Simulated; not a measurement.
Species: U+. Configuration: [Rn] 5f3 7s2.

Calculated with a radial shooting solver on a logarithmic mesh with Libxc functionals: scalar-relativistic Kohn-Sham, PBE, spin-unpolarised, spherical densities, point nucleus.

Energy parts (hartree):
total: -27978.8642
kinetic: 32951.4409
electron-nucleus: -70845.3585
Hartree: 10386.6774
exchange-correlation: -471.6240

Orbitals (lengths in bohr, moments of r in powers of bohr; r(max) is where P^2 peaks; r(90%) holds 90 % of the orbital's charge):
| orbital | occ. | eigenvalue (hartree) | <r> | r(max) | r(90%) |
|---|---|---|---|---|---|
| 1s | 2 | -4267.269 | 0.01363 | 0.008112 | 0.0253 |
| 2s | 2 | -798.0847 | 0.05726 | 0.04826 | 0.0895 |
| 2p | 6 | -662.5899 | 0.05340 | 0.04127 | 0.0874 |
| 3s | 2 | -201.7040 | 0.1478 | 0.1366 | 0.217 |
| 3p | 6 | -164.1125 | 0.1521 | 0.1395 | 0.228 |
| 3d | 10 | -131.6255 | 0.1383 | 0.1140 | 0.214 |
| 4s | 2 | -51.60507 | 0.3201 | 0.3043 | 0.458 |
| 4p | 6 | -39.33292 | 0.3449 | 0.3254 | 0.498 |
| 4d | 10 | -27.02067 | 0.3580 | 0.3285 | 0.529 |
| 4f | 14 | -13.97030 | 0.3546 | 0.2855 | 0.550 |
| 5s | 2 | -11.67377 | 0.6669 | 0.6329 | 0.941 |
| 5p | 6 | -7.88610 | 0.7514 | 0.7037 | 1.07 |
| 5d | 10 | -3.90919 | 0.8834 | 0.7964 | 1.29 |
| 5f | 3 | -0.39212 | 1.458 | 1.061 | 2.37 |
| 6s | 2 | -2.03223 | 1.469 | 1.348 | 2.08 |
| 6p | 6 | -1.12256 | 1.807 | 1.610 | 2.60 |
| 7s | 2 | -0.36442 | 3.690 | 3.297 | 5.29 |

The highest occupied level is 7s at -9.916 eV. For comparison, the ionisation energy in NIST's Atomic Spectra Database is 11.6 eV (measured). In exact Kohn-Sham theory the highest level is minus the ionisation energy, but local and semilocal functionals leave it too shallow, through self-interaction and a potential that decays too fast; potentials with the right tail come closer.

Beside tabulated values, note that spin-unpolarised runs miss the spin-polarisation part of the exchange energy of open shells, and scalar-relativistic runs lack spin-orbit coupling.

Timing: the calculation behind this needed 0.26 s on one thread (processor not recorded).
